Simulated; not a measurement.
Reactions of `COBC=O`.

Isolated molecules relaxed with PBE0-D4/def2-TZVP; ΔE leaves out vibrations. CCSD(T)/CBS is the MP2 limit (def2-TZVPP, def2-QZVPP) plus CCSD(T) − MP2 in def2-TZVPP, frozen cores. def2 core potentials past Kr. For Br, Ga, In, Se, Sn outer-core shells are correlated without core-valence functions, which leaves a few kJ/mol of doubt a bond. Scalar relativity is left out up to krypton. One conformer a species, not always the lowest. Close contacts that the SMILES don't draw, and that count in the energies: B···O 1.95 Å in `O=CB[SiH2]F`.

Question: Order these by ΔE at CCSD(T)/CBS, lowest first. (An estimate is asked.)
A. `COBC=O` + `C=C(Cl)[SeH]` → `C=C(Cl)BOC` + `O=C[SeH]`
B. `COBC=O` → `C=COBO`
C. `COBC=O` + `[SH][InH2]` → `COBS` + `O=[CH][InH2]`
D. `COBC=O` + `[SiH3][O][Ga]([Cl])[Cl]` → `O=CBO[SiH3]` + `C[O][Ga]([Cl])[Cl]`
E. `COBC=O` + `[F][GaH][Br]` → `COBBr` + `O=[CH][GaH][F]`
F. `COBC=O` + `CB(C)O` → `CB(C)OC=O` + `BOC`
G. `COBC=O` + `F[SiH2][SnH3]` → `O=CB[SiH2]F` + `C[O][SnH3]`

Answer: B (-170.4 kJ/mol), A (-73.3 kJ/mol), F (-4.6 kJ/mol), D (+21.7 kJ/mol), C (+59.0 kJ/mol), E (+68.5 kJ/mol), G (+170.2 kJ/mol).

Largest T1 diagnostic: 0.019, for `O=CB[SiH2]F`.

Wall times of runs on species here (4 to 13 atoms): CCSD(T)/def2-QZVPP single point, 2.8 s on one NVIDIA H100 GPU, with 2 threads; PBE0-D4/def2-TZVP vibrational analysis (19 runs), 27 s to 3.7 min each on 2 to 4 threads. They ran on various Arm Neoverse and Intel Xeon processors (where recorded). Some hosts and some GPUs were shared, so the times are rough. The program was a development build.
